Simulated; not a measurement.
Input (B2GP-PLYP/def2-TZVPD):

Input:
```yaml
crystal:
  periodic: [false, false, false]
  atoms:
    - {symbol: Cd, position_ang: [-0.26719570, -0.16242977, -0.22077750]}
    - {symbol: C, position_ang: [1.35646363, 0.82460186, 1.12081387]}
    - {symbol: H, position_ang: [1.86111821, 0.00485552, 1.62416967]}
    - {symbol: H, position_ang: [0.81830230, 1.47429464, 1.80514496]}
    - {symbol: H, position_ang: [2.00719141, 1.36986754, 0.44312216]}
basis:
  gaussian:
    orbitals: def2-TZVPD
hamiltonian:
  xc: {name: B2GP-PLYP}
magnetization: {spin_polarized: true, initial_magnetization: 1}
correlation: {electrons: outside_noble_gas}
```

Output:

```
Functional definition: B2GP-PLYP
integrals: 0.07 GiB planned
838 factors; integrals over basis functions are off by at most 9.6e-4 eV
mean field: 0.46 GiB planned
mean field evaluation 1: about -5632.1710 eV, gradient 2.9e1 eV
mean field evaluation 2: about -5632.2109 eV, gradient 2.9e1 eV
mean field evaluation 4: about -5636.6603 eV, gradient 2.4e0 eV
mean field evaluation 8: about -5636.7325 eV, gradient 1.8e-1 eV
mean field evaluation 16: about -5636.7334 eV, gradient 1.1e-3 eV
mean field -5636.73336412 eV, -207.1461304163 hartree, gradient 4.8e-6 eV, S^2 0.781593; 0 other end points of the search recorded, 0 dependent functions left out
5 core orbitals not correlated
reference -5636.73346658 eV, -207.1461341815 hartree; 10, 9 occupied and 89, 90 virtual orbitals, 838 factors
second order -15.54843436 eV of doubles, -0.00000000 eV of singles
Total energy: -5642.33090294 eV, -207.3518361740 hartree
```

The spin state was set by rule; other spins were not relaxed.
